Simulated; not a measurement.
`CO[SiH](C#N)OC` + `O=CO` → `N#COC=O` + `CO[SiH2]OC`  (substitution at a C–Si bond)

Program: an electronic-structure code. Geometries: PBE0-D4/def2-TZVP. ΔE: electronic, gas phase. CBS: MP2 limit from def2 TZ/QZ plus the TZ coupled-cluster correction, frozen cores. This one scheme is used for every species. Each species was taken in one conformer, which may not be the lowest.

```tsv
species	CCSD/def2-TZVPP energy (Eh)
`CO[SiH](C#N)OC`	-612.32110
`O=CO`	-189.48288
`N#COC=O`	-281.51334
`CO[SiH2]OC`	-520.22664
```

Task: Work out ΔE.

Result: ΔE = (-281.51334) + (-520.22664) − (-612.32110) − (-189.48288) = 0.06400 Eh = +40.2 kcal/mol. CCSD(T)/CBS gives +40.8 kcal/mol.

Largest T1 diagnostic among the species: 0.017.

From PBE to PBE0 (25 % exact exchange), in def2-TZVPP and without D4, ΔE moves by +2.3 kcal/mol.

Wall times of runs on species here: PBE0-D4/def2-TZVP vibrational analysis (3 runs), 51 s to 3.4 min each. They ran on 2 to 4 threads of various AMD EPYC, Arm Neoverse and Intel Xeon processors. Shared hosts; development build.
